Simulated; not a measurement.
All-electron atom: the plutonium ion Pu+ in [Rn] 5f6 7s1 (the NIST ground configuration). All-electron calculation, scalar-relativistic Kohn-Sham, LDA (Slater exchange, Perdew-Wang correlation), spin-polarised, spherical densities, finite nucleus; open shells are filled with parallel spins first (spin-orbit coupling, left out, can overturn this in heavy ions); Fermi nuclear charge, rms radius 5.8948 fm. Program: a radial shooting solver on a logarithmic mesh with Libxc functionals.

Normalised radial functions P(r) = r R(r), r in bohr:

r	7s up
0.001393	0.0301
0.001622	0.0327
0.001903	0.0354
0.002233	0.0382
0.002621	0.0408
0.003076	0.0432
0.003609	0.0451
0.004235	0.0463
0.00497	0.0467
0.005833	0.0458
0.006845	0.0434
0.008032	0.0390
0.009426	0.0324
0.01097	0.0238
0.01288	0.0122
0.01511	-0.0019
0.01773	-0.0179
0.02081	-0.0347
0.02442	-0.0505
0.02866	-0.0631
0.03363	-0.0694
0.03947	-0.0665
0.04632	-0.0522
0.05435	-0.0258
0.06378	0.0102
0.07485	0.0497
0.08714	0.0814
0.1023	0.0975
0.12	0.0859
0.1408	0.0433
0.1653	-0.0223
0.1939	-0.0900
0.2276	-0.1317
0.2671	-0.1230
0.3134	-0.0572
0.3678	0.0464
0.4316	0.1458
0.5065	0.1928
0.5944	0.1561
0.6919	0.0467
0.812	-0.1081
0.9529	-0.2430
1.118	-0.3014
1.312	-0.2545
1.54	-0.1094
1.807	0.0966
2.121	0.3123
2.489	0.4889
2.92	0.5922
3.427	0.6086
4.022	0.5457
4.682	0.4356
5.494	0.3004
6.448	0.1783
7.566	0.0896
8.879	0.0374
10.42	0.0127
12.23	0.0034

7s up: eigenvalue -9.596 eV, 6 radial nodes at r = 0.0148, 0.0611, 0.157, 0.344, 0.727, 1.68 bohr, <r> = 3.68 bohr, 90 % of the charge inside 5.29 bohr.

Time and hardware: the calculation behind this took 0.46 s of wall time on one thread (processor not recorded).
